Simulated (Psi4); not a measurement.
C2H (SMILES [C]#C), doublet, at a GFN2-xTB geometry.

The Psi4 input:
```
memory 2 GB

molecule {
0 2
C    -0.00000000   -0.00000000   -0.46866096
C     0.00000000    0.00000000    0.72327087
H    -0.00000000   -0.00000000   -1.52765945
}

set {
  basis 6-31g
  reference uks
}

energy('blyp')
print_variables()
```

Question: What does this run give for the total energy, nuclear repulsion energy?

Answer: 
```yaml
total_energy: -76.5618 Eh
nuclear_repulsion_energy: 20.3915 Eh
```

These values belong to the state on which the SCF converged, which isn't shown to be the lowest.
